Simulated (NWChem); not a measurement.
```json
[
 {"": "A", "SMILES": "FC(F)=C([SiH3])F", "formula": "C2H3F3Si", "geometry optimised at": "B3LYP/6-31G* (spherical d)"},
 {"": "B", "SMILES": "CN1C=C[SiH2]1", "formula": "C3H7NSi", "geometry optimised at": "B3LYP/6-31G* (spherical d)"},
 {"": "C", "SMILES": "C[C@H]([SiH3])C#N", "formula": "C3H7NSi", "geometry optimised at": "B3LYP/6-31G* (spherical d)"},
 {"": "D", "SMILES": "FC(F)=C[SiH2]F", "formula": "C2H3F3Si", "geometry optimised at": "B3LYP/6-31G* (spherical d)"}
]
```

### Question
Rank by dipole moment, lowest first, as NWChem gives it at Hartree-Fock/def2-TZVP. Flexible species stand in one conformer each, which need not be the lowest.

### Answer
D (0.43 D), B (0.89 D), A (1.51 D), C (4.33 D)
